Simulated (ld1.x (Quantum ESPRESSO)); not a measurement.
## Pseudopotential generation for Cr: TM, PBE, non-relativistic.

Input for ld1.x (Quantum ESPRESSO) 7.5:

```
&input
   title='Cr', zed=24., rel=0, dft='PBE', iswitch=3,
   config='[Ar] 3d5 4s0 4p1 4f-2',
   nld=4, rlderiv=3.10, eminld=-5.0, emaxld=5.0, deld=0.02
 /
 &inputp
   pseudotype=2, tm=.true., lloc=2,
   nlcc=.false.,
   file_pseudopw='Cr.UPF', file_wfcaegen='ae.wfc', file_wfcncgen='nc.wfc', file_beta='beta', file_chi='chi'
 /
4
4S  1  0   0.00   0.00  2.85  2.85  0.0
3P  2  1   6.00   0.00  1.20  1.20  0.0
4F  4  3  -2.00   0.25  2.20  2.20  0.0
3D  3  2   5.00   0.00  1.10  1.10  0.0
 &test
   configts(1)='3p6 3d5 4s0 4p1'
 /
```

Command:

```bash
ld1.x < Cr.in > Cr.out
```

The program printed (shortened: banner, matrices, multipoles, cross overlaps and the repeated all-electron block are left out):

```
Program LD1 v.7.5
     --------------------------- All-electron run ----------------------------

     Cr

     atomic number is 24.00
     dft =PBE   lsd =0 sic =0 latt =0  beta=0.20 tr2=1.0E-14
     Exchange-correlation= PBE
                           (   1   4   3   4   0   0   0)
     mesh =1183 r(mesh) =  99.18097 a.u. xmin = -7.00 dx = 0.01250
     1 Ry =  13.60569312 eV

     n l     nl                  e(Ry)          e(Ha)          e(eV)
     1 0     1S 1( 2.00)      -428.8954      -214.4477     -5835.4193
     2 0     2S 1( 2.00)       -48.4397       -24.2199      -659.0557
     2 1     2P 1( 6.00)       -41.1761       -20.5880      -560.2293
     3 0     3S 1( 2.00)        -5.4313        -2.7156       -73.8965
     3 1     3P 1( 6.00)        -3.4178        -1.7089       -46.5014
     3 2     3D 1( 5.00)        -0.3190        -0.1595        -4.3401
     4 0     4S 1( 0.00)        -0.3554        -0.1777        -4.8355
     4 1     4P 1( 1.00)        -0.1259        -0.0630        -1.7130

     final scf error:  6.1E-15 reached in  29 iterations

     Etot =   -2087.841701 Ry,   -1043.920851 Ha,  -28406.533477 eV

     Ekin =    2086.063268 Ry,    1043.031634 Ha,   28382.336659 eV
     Encl =   -4959.056422 Ry,   -2479.528211 Ha,  -67471.399852 eV
     Eh   =     881.644453 Ry,     440.822226 Ha,   11995.383867 eV
     Exc  =     -96.493000 Ry,     -48.246500 Ha,   -1312.854151 eV

     normalization and overlap integrals

     s(1S/1S) =  1.000000  <r> =   0.0642  <r2> =    0.0055  r(max) =   0.0422
     s(2S/2S) =  1.000000  <r> =   0.2960  <r2> =    0.1034  r(max) =   0.2458
     s(2P/2P) =  1.000000  <r> =   0.2609  <r2> =    0.0837  r(max) =   0.1988
     s(3S/3S) =  1.000000  <r> =   0.9108  <r2> =    0.9586  r(max) =   0.7862
     s(3P/3P) =  1.000000  <r> =   0.9700  <r2> =    1.1123  r(max) =   0.8061
     s(3D/3D) =  1.000000  <r> =   1.4588  <r2> =    3.0061  r(max) =   0.8369
     s(4S/4S) =  1.000000  <r> =   3.3884  <r2> =   13.3729  r(max) =   2.7100
     s(4P/4P) =  1.000000  <r> =   4.9265  <r2> =   28.8634  r(max) =   3.8457

     ------------------------ End of All-electron run ------------------------

     --------------------- Generating NC pseudopotential ---------------------

      Generating local pot.: lloc=2, matching radius rcloc =   1.1000

      Wfc   4S  rcut= 2.849  Using Troullier-Martins method

      Wfc   3P  rcut= 1.188  Using Troullier-Martins method

      Wfc   4F  rcut= 2.219  Using Troullier-Martins method

     ------------------- End of pseudopotential generation -------------------

     Computing logarithmic derivative in   3.09014
     Computing logarithmic derivative in   3.09014
     Computing the partial wave expansion
     R is outside the sphere for l=    0 j= 0.00
     R is outside the sphere for l=    1 j= 0.00
       no projector for channel:   2
     R is outside the sphere for l=    3 j= 0.00

     ---------------------- Testing the pseudopotential ----------------------

     Cr

     atomic number is 24.00   valence charge is 12.00
     dft =PBE   lsd =0 sic =0 latt =0  beta=0.20 tr2=1.0E-14
     mesh =1183 r(mesh) =  99.18097 xmin = -7.00 dx = 0.01250

     n l     nl             e AE (Ry)        e PS (Ry)    De AE-PS (Ry)
     2 1     3P   1( 6.00)       -3.41779       -3.41779        0.00000
     3 2     3D   1( 5.00)       -0.31899       -0.31899        0.00000
     1 0     4S   1( 0.00)       -0.35540       -0.35540        0.00000
     3 1     4P   1( 1.00)       -0.12590       -0.12594        0.00004

     eps = 4.3E-15  iter = 21

     Etot =   -2087.841701 Ry,   -1043.920851 Ha,  -28406.533477 eV
     Etotps =  -119.126600 Ry,     -59.563300 Ha,   -1620.799965 eV

     Ekin =      81.351599 Ry,      40.675799 Ha,    1106.844890 eV
     Encl =    -308.074131 Ry,    -154.037066 Ha,   -4191.562088 eV
     Ehrt =     101.490096 Ry,      50.745048 Ha,    1380.843107 eV
     Ecxc =     -15.380542 Ry,      -7.690271 Ha,    -209.262928 eV
     Epseu=      21.486377 Ry,      10.743189 Ha,     292.337054 eV

     ---------------------- End of pseudopotential test ----------------------
```

Note: ghost state, extra bound levels that the all-electron valence spectrum of the same l lacks: s at -323.5 eV. A true bound ghost makes a file unfit for plane-wave use.

Generation and configuration tests took about 1.6 s on one core of a shared server CPU.

Transferability test of the new file with ld1.x, input:

```
&input
   title='Cr', zed=24., rel=0, dft='PBE', iswitch=2,
   config='[Ar] 3d5 4s0 4p1 4f-2'
 /
 &test
   file_pseudo='Cr.UPF', nconf=8,
   configts(1)='3p6 3d5 4s0 4p1',
   configts(2)='3p6 3d5 4s1 4p0',
   configts(3)='3p6 3d5 4s0 4p0',
   configts(4)='3p6 3d4 4s0 4p0',
   configts(5)='3p6 3d4 4s1 4p0',
   configts(6)='3p6 3d5.5 4s0.5 4p0',
   configts(7)='3p6 3d3 4s0 4p0',
   configts(8)='3p6 3d2 4s0 4p0'
 /
```

```bash
ld1.x < Cr.test.in > Cr.test.out
```

Pseudopotential blocks of its output, shortened (energy terms left out; the distinct warnings before each block abridged to one line each):

```
     ---------------------- Testing the pseudopotential ----------------------

     n l     nl             e AE (Ry)        e PS (Ry)    De AE-PS (Ry)
     2 1     3P   1( 6.00)       -3.41779       -3.41779        0.00000
     3 2     3D   1( 5.00)       -0.31899       -0.31899       -0.00000
     1 0     4S   1( 0.00)       -0.35540       -0.35540        0.00000
     3 1     4P   1( 1.00)       -0.12590       -0.12594        0.00004

     eps = 4.9E-15  iter = 22

     Etot =   -2087.841701 Ry,   -1043.920851 Ha,  -28406.533477 eV
     Etotps =  -119.126599 Ry,     -59.563300 Ha,   -1620.799954 eV

     ---------------------- End of pseudopotential test ----------------------

          Warning: convergence not achieved
     ---------------------- Testing the pseudopotential ----------------------

     n l     nl             e AE (Ry)        e PS (Ry)    De AE-PS (Ry)
     2 1     3P   1( 6.00)       -3.31497       -3.31800        0.00302
     3 2     3D   1( 5.00)       -0.22011       -0.22156        0.00145
     1 0     4S   1( 1.00)       -0.28758       -0.28676       -0.00081
     3 1     4P   1( 0.00)       -0.07235       -0.07232       -0.00002

     eps = 7.5E-12  iter =201

     Etot =   -2088.064151 Ry,   -1044.032076 Ha,  -28409.560061 eV
     Etotps =  -119.348610 Ry,     -59.674305 Ha,   -1623.820561 eV
     dEtot_ae =      -0.222450 Ry
     dEtot_ps =      -0.222011 Ry,   Delta E=      -0.000439 Ry

     ---------------------- End of pseudopotential test ----------------------

          ---------------------- Testing the pseudopotential ----------------------

     n l     nl             e AE (Ry)        e PS (Ry)    De AE-PS (Ry)
     2 1     3P   1( 6.00)       -3.83011       -3.82945       -0.00067
     3 2     3D   1( 5.00)       -0.73001       -0.72969       -0.00031
     1 0     4S   1( 0.00)       -0.72025       -0.72035        0.00010
     3 1     4P   1( 0.00)       -0.43778       -0.43753       -0.00024

     eps = 3.2E-15  iter = 21

     Etot =   -2087.565942 Ry,   -1043.782971 Ha,  -28402.781580 eV
     Etotps =  -118.850869 Ry,     -59.425435 Ha,   -1617.048453 eV
     dEtot_ae =       0.275759 Ry
     dEtot_ps =       0.275730 Ry,   Delta E=       0.000029 Ry

     ---------------------- End of pseudopotential test ----------------------

          Warning: n=1, l=0 expected 0 nodes, found 1
     ---------------------- Testing the pseudopotential ----------------------

     n l     nl             e AE (Ry)        e PS (Ry)    De AE-PS (Ry)
     2 1     3P   1( 6.00)       -4.86332       -4.86606        0.00274
     3 2     3D   1( 4.00)       -1.69050       -1.69121        0.00071
     1 0     4S   1( 0.00)       -1.35666       -1.35666        0.00000
     3 1     4P   1( 0.00)       -0.98517       -0.98392       -0.00126

     eps = 4.5E-15  iter = 16

     Etot =   -2086.378670 Ry,   -1043.189335 Ha,  -28386.627917 eV
     Etotps =  -117.663684 Ry,     -58.831842 Ha,   -1600.895982 eV
     dEtot_ae =       1.463032 Ry
     dEtot_ps =       1.462915 Ry,   Delta E=       0.000117 Ry

     ---------------------- End of pseudopotential test ----------------------

          BEWARE! Errors in PS-KS equations
     Warning: n=3, l=2 expected 0 nodes, found 1
     ---------------------- Testing the pseudopotential ----------------------

     n l     nl             e AE (Ry)        e PS (Ry)    De AE-PS (Ry)
     2 1     3P   1( 6.00)       -4.18520       -4.86606        0.68086  !
     3 2     3D   1( 4.00)       -1.02761       -1.69121        0.66360  !
     1 0     4S   1( 1.00)       -0.82924       -0.37894       -0.45030  !
     3 1     4P   1( 0.00)       -0.51581       -0.40795       -0.10787  !

     eps = 1.2E-15  iter = 67

     Etot =   -2087.467654 Ry,   -1043.733827 Ha,  -28401.444301 eV
     Etotps =  -118.042628 Ry,     -59.021314 Ha,   -1606.051776 eV
     dEtot_ae =       0.374048 Ry
     dEtot_ps =       1.083971 Ry,   Delta E=      -0.709924 Ry

     ---------------------- End of pseudopotential test ----------------------

          Warning: convergence not achieved
     ---------------------- Testing the pseudopotential ----------------------

     n l     nl             e AE (Ry)        e PS (Ry)    De AE-PS (Ry)
     2 1     3P   1( 6.00)       -3.21766       -3.21822        0.00056
     3 2     3D   1( 5.50)       -0.14509       -0.14544        0.00036
     1 0     4S   1( 0.50)       -0.26471       -0.26477        0.00007
     3 1     4P   1( 0.00)       -0.06306       -0.06296       -0.00010

     eps = 2.5E-12  iter =201

     Etot =   -2088.016565 Ry,   -1044.008283 Ha,  -28408.912623 eV
     Etotps =  -119.301631 Ry,     -59.650815 Ha,   -1623.181378 eV
     dEtot_ae =      -0.174864 Ry
     dEtot_ps =      -0.175031 Ry,   Delta E=       0.000167 Ry

     ---------------------- End of pseudopotential test ----------------------

          ---------------------- Testing the pseudopotential ----------------------

     n l     nl             e AE (Ry)        e PS (Ry)    De AE-PS (Ry)
     2 1     3P   1( 6.00)       -6.13697       -6.14893        0.01196  !
     3 2     3D   1( 3.00)       -2.89156       -2.89747        0.00592  !
     1 0     4S   1( 0.00)       -2.11444       -2.11444        0.00000
     3 1     4P   1( 0.00)       -1.66117       -1.65968       -0.00149

     eps = 2.9E-15  iter = 14

     Etot =   -2084.105172 Ry,   -1042.052586 Ha,  -28355.695413 eV
     Etotps =  -115.387228 Ry,     -57.693614 Ha,   -1569.923219 eV
     dEtot_ae =       3.736529 Ry
     dEtot_ps =       3.739371 Ry,   Delta E=      -0.002842 Ry

     ---------------------- End of pseudopotential test ----------------------

          ---------------------- Testing the pseudopotential ----------------------

     n l     nl             e AE (Ry)        e PS (Ry)    De AE-PS (Ry)
     2 1     3P   1( 6.00)       -7.58877       -7.61455        0.02579  !
     3 2     3D   1( 2.00)       -4.28369       -4.29781        0.01412  !
     1 0     4S   1( 0.00)       -2.97039       -2.97039        0.00000
     3 1     4P   1( 0.00)       -2.44403       -2.44414        0.00011

     eps = 8.7E-15  iter = 11

     Etot =   -2080.532090 Ry,   -1040.266045 Ha,  -28307.081152 eV
     Etotps =  -111.804222 Ry,     -55.902111 Ha,   -1521.173940 eV
     dEtot_ae =       7.309611 Ry
     dEtot_ps =       7.322377 Ry,   Delta E=      -0.012766 Ry

     ---------------------- End of pseudopotential test ----------------------
```
